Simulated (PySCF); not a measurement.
A PySCF script (with the pyscf-properties extension) for the NMR shieldings of SMILES N=C1[CH2][GeH](/[CH]=C/CF)[CH2]1, C6H10FGeN, on a GFN2-xTB geometry:

```python
import basis_set_exchange as bse
import numpy as np
from pyscf import gto, dft
from pyscf.prop import nmr

atoms = """
N     3.686344    0.018630    0.810328
C     2.509394   -0.117247    0.406284
C     1.850917    0.325113   -0.887137
Ge    0.486247   -1.108968   -0.601918
C    -1.421029   -0.647203   -0.701757
C    -1.996355    0.213477    0.123707
C    -3.430421    0.631261    0.052605
F    -3.926296    0.874740    1.310534
C     1.465476   -0.926311    1.127986
H     4.299753    0.552384    0.196856
H     2.521658    0.340641   -1.744235
H     1.422303    1.321773   -0.772941
H     0.751121   -2.388841   -1.368613
H    -2.004516   -1.105359   -1.488010
H    -1.437036    0.681949    0.923829
H    -3.534003    1.572137   -0.505302
H    -4.063246   -0.137807   -0.401972
H     0.930608   -0.302713    1.844713
H     1.879278   -1.773241    1.667580
"""
names = dict.fromkeys(["N", "C", "Ge", "F", "H"], "pcSseg-1")
basis = {el: gto.basis.parse(bse.get_basis(n, elements=[el], fmt="nwchem")) for el, n in names.items()}
mol = gto.M(atom=atoms, basis=basis, charge=0, verbose=0)
mf = dft.RKS(mol, xc="PBE0")
mf.grids.level = 2
mf.grids.alignment = dft.numint.BLKSIZE   # the property module wants whole blocks of grid points
mf.conv_tol = 1e-9
mf.kernel()

calc = nmr.RKS(mf)   # GIAO
C = mf.mo_coeff
Co = C[:, mf.mo_occ > 0]
resp = mf.gen_response(singlet=True, hermi=2)
def vind(x):   # induced exchange potential for any number of trial vectors
    d = np.einsum("pi,xij,qj->xpq", C, 2 * x.reshape(-1, C.shape[1], Co.shape[1]), Co, optimize=True)
    return np.einsum("xpq,pi,qj->xij", resp(d - d.transpose(0, 2, 1)), C, Co, optimize=True).ravel()
mo1, _ = nmr.rhf.solve_mo1(calc, with_cphf=vind)
sigma = calc.kernel(mo1)
for i, s in enumerate(sigma):   # ppm
    print("%2d %-2s %9.2f" % (i, mol.atom_pure_symbol(i), np.trace(s) / 3))
```

**Question.** What does it print?

**Answer.** 
```
 0 N     -74.01
 1 C       7.78
 2 C     145.58
 3 Ge   1485.89
 4 C      54.12
 5 C      30.41
 6 C      98.10
 7 F     417.95
 8 C     150.62
 9 H      21.48
10 H      29.44
11 H      29.01
12 H      26.87
13 H      25.38
14 H      24.78
15 H      26.17
16 H      26.52
17 H      28.56
18 H      29.06
```

These numbers come from an equivalent density-fitted implementation of the same equations, which agrees with the script to about 0.01 ppm for H and up to a few tenths of a ppm for heavy atoms, so last digits may differ.

Relativistic effects, spin–orbit coupling among them, are left out; they matter for Ge and for the light atoms bonded to it.

Size and cost of the density-fitted run: 227 basis functions, 50 s wall time on 1 thread of an Arm Neoverse V2, shared host; peak memory 1.1 GiB.
